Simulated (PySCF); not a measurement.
The same groups moved round the core (silole chloro). Isolated molecules, 0 K electronic values unless said otherwise. Strings in code marks are SMILES.

Calculation: B3LYP-D3(BJ)/def2-TZVP (PySCF). All candidates: neutral, multiplicity 1. B3LYP has the VWN-RPA correlation part, as in Gaussian. Delta-SCF ions had no search for a lower state. Excitations are Tamm–Dancoff values on a coarser integration grid. The basis has no diffuse functions, so Rydberg states are missing or too high.

* **brightest of the four lowest singlets (TDA)**: 5.85 eV
* **vertical ionisation energy (Delta-SCF)**: 8.84 eV
* **dipole moment**: 1.22 D

Problem. Which member has these values?
A) `Cl[SiH]1C=CC=C1`
B) `ClC1=CC=C[SiH2]1`
C) `ClC1=C[SiH2]C=C1`

Solution. C, `ClC1=C[SiH2]C=C1`. The others give `Cl[SiH]1C=CC=C1`: 4.31 eV, 8.98 eV, 2.04 D; `ClC1=CC=C[SiH2]1`: 4.27 eV, 8.55 eV, 1.66 D
